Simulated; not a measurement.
Lv, configuration [Rn] 5f14 6d10 7s2 7p3.5 6f0.5 (fractional occupations, a model configuration). Method: Dirac Kohn-Sham, LDA (Slater exchange, Perdew-Wang correlation), spin-unpolarised, spherical densities, point nucleus; open shells fill j = l - 1/2 first; computed with a radial shooting solver on a logarithmic mesh with Libxc functionals.

Unscreened Slater integrals over Kohn-Sham orbitals (cm^-1). Large and small components are both included. Empty in this configuration: 7d3/2.

integral           value
F0(6f5/2,6f5/2)   7405.4
F2(6f5/2,6f5/2)   4613.7
F4(6f5/2,6f5/2)   3249.0
F0(6f5/2,7p3/2)   8736.5
F2(6f5/2,7p3/2)   219.17
G2(6f5/2,7p3/2)   2.9575
G4(6f5/2,7p3/2)   1.8697
F0(6f5/2,7p1/2)   8736.7
G2(6f5/2,7p1/2)  0.70074
F0(6f5/2,7s1/2)   8736.7
G3(6f5/2,7s1/2)  0.25342
F0(6f5/2,7d3/2)   8618.5
F2(6f5/2,7d3/2)   1983.8
G1(6f5/2,7d3/2)   1479.5
G3(6f5/2,7d3/2)   893.44
F0(7p3/2,7p3/2)    61018
F2(7p3/2,7p3/2)    32912
F0(7p3/2,7p1/2)    69457
G2(7p3/2,7p1/2)    29502
F0(7p3/2,7s1/2)    72533
G1(7p3/2,7s1/2)    27964
F0(7p3/2,7d3/2)    28290
F2(7p3/2,7d3/2)   8752.5
G1(7p3/2,7d3/2)   7710.3
G3(7p3/2,7d3/2)   4680.3
F0(7p1/2,7p1/2)    84938
F0(7p1/2,7s1/2)    91762
G1(7p1/2,7s1/2)    61204
F0(7p1/2,7d3/2)    28982
G1(7p1/2,7d3/2)   2842.3
F0(7s1/2,7s1/2)   101000
F0(7s1/2,7d3/2)    29180
G2(7s1/2,7d3/2)   994.86
F0(7d3/2,7d3/2)    19872
F2(7d3/2,7d3/2)   8749.0

Timing: the run behind this took 0.44 s on one thread (processor not recorded).
